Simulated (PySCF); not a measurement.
## State search for AsAt⁺

Unrestricted PBE0; basis As cc-pVDZ-PP with ECP10, At cc-pVDZ-PP with ECP60; scalar-relativistic core potentials; PySCF 2.14. Outer shells of the fragments: As 3d10 4s2 4p3; At+ 5d10 6s2 6p4.

Followed along the bond (rough minima from three points):

| 2Ms+1 | unpaired | ⟨S²⟩ at the start | R at minimum (Å) | Te (eV) |
| --- | --- | --- | --- | --- |
| 2 | π ↑ | 0.95 | 2.49 | 0.00 |
| 4 | π ↑↑↑ | 3.76 | 2.80 | 1.23 |
| 2 | π ↑↑↓ | 1.76 | 2.80 | 1.63 |
| 6 | σ ↑↑, π ↑↑↑ | 8.75 | none in the scan | ≤ 4.55 |

Solutions found at the starting distance of 2.700 Å, counted from the lowest of them; the search is not exhaustive and high or unbound solutions are not listed, so other states can lie among these:

```csv
2Ms+1,unpaired,term,E (eV),⟨S²⟩,⟨Lz²⟩,μ (D)
2,π ↑,²Π,0.00,0.95,1.00,-3.59
4,π ↑↑↑,⁴Π,1.00,3.76,1.00,-1.42
2,π ↑↑↓,mixed,1.39,1.76,3.02,-1.39
4,"σ ↑, π ↑↑",⁴Σ⁻,2.16,3.75,0.00,-3.15
2,σ ↑,mixed,2.41,1.18,0.00,-3.66
2,"σ ↓, π ↑↑",mixed,2.60,1.76,0.00,-3.22
```

A term symbol is given only where ⟨S²⟩ and ⟨Lz²⟩ are close to those of a pure state; real π, δ and φ orbitals otherwise mix terms. A positive dipole points towards At; it is taken about the centre of mass and depends on that origin.

Compare the gap between the two lowest followed solutions at the starting distance with the gap between their minima.

At PBE0 the second solution (quartet, unpaired electrons π ↑↑↑) lies +1.00 eV from the first (doublet, unpaired electrons π ↑) at 2.700 Å and +1.23 eV at the minima; the two curves relax by different amounts, since their minima lie near 2.80 and 2.49 Å.

These are scalar-relativistic numbers at best; spin–orbit coupling would shift them, the dissociation energy most. Counting both spins, an empty level lies below a filled one in some of these solutions, because spin and occupation are held.

Timing: the PySCF run behind this (2 atoms in its input) took 12 s of wall time on one thread (processor not recorded).
